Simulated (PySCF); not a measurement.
# Dipole moment and polarisability of `CC#CP(C)C(F)(F)F`

Compound: C5H6F3P.
Geometry (GFN2-xTB, Å), atoms numbered from 1 in this order:
```xyz
15
C5H6F3P angstrom
C      2.205   -1.996    0.696
C      1.411   -1.005    0.014
C      0.699   -0.194   -0.522
P     -0.173    1.053   -1.405
C     -1.785    0.184   -1.652
C     -0.714    1.972    0.162
F      0.320    2.590    0.747
F     -1.274    1.188    1.099
F     -1.624    2.917   -0.132
H      3.132   -2.167    0.150
H      1.653   -2.933    0.768
H      2.443   -1.646    1.700
H     -2.102   -0.328   -0.744
H     -1.661   -0.541   -2.455
H     -2.536    0.914   -1.954
```

Level: CAM-B3LYP/def2-SVPD (PySCF), static field, nuclei fixed, core orbitals frozen in the response. The polarisability tensor in these axes (au):

```
x    92.43 -18.38  13.62
y   -18.38  93.28  -7.59
z    13.62  -7.59  79.15
```

Diagonalise the tensor; give its mean and Δα, where Δα² is half the sum of the squared differences of the eigenvalues.

Principal values 69.67, 78.00 and 117.19 au; mean 88.29 au = 13.08 Å³ = 14.56 × 10⁻⁴⁰ C²·m²/J; Δα = 43.95 au (50 % of the mean).

What is the dipole moment, and where does it point?

(0.54, -3.04, -0.76) D, 3.18 D in size, pointing from the negative to the positive side. Measured along this direction, the outermost atoms are F9 at the negative end and H11 at the positive end.

What would n − 1 = 2πNα be for an ideal gas of these molecules at 298.15 K and 1 atm, electronic part alone?

N = p/kT = 2.4615 × 10¹⁹ cm⁻³, so n − 1 = 2π × N × 13.08 × 10⁻²⁴ cm³ = 2023 × 10⁻⁶ at long wavelengths, for an ideal gas.

What depolarisation ratio follows for Rayleigh scattering of linearly polarised light, taking the static tensor?

ρ = 3Δα²/(45ᾱ² + 4Δα²) = 5795.0/(350754 + 7726.6) = 0.0162.

Form Σ f/ω² (atomic units) for the 8 lowest TDDFT singlets, given as eV and f, and set it beside the mean polarisability, which is this sum over all singlets: 5.43, 0.0140; 6.08, 0.0160; 6.50, 0.0106; 6.87, 0.0233; 7.02, 0.1802; 7.17, 0.2020; 7.54, 0.0103; 7.67, 0.0422.

They add up to 7.51 au, 8.5 % of the 88.29 au; the largest single term is 2.91 au, from the state at 7.17 eV. Terms in order: 0.35, 0.32, 0.19, 0.37, 2.71, 2.91, 0.13, 0.53 au. Higher excitations give the rest. The strengths listed sum to 0.499.

Isolated species at its GFN2-xTB geometry, gas phase.

Time and hardware: the TDDFT CAM-B3LYP/def2-SVPD run behind this (15 atoms in its input) needed 66 s of wall time on one thread of Arm Neoverse V2, with a peak memory of 1.1 GiB. The host was shared with other jobs, which can slow a run.
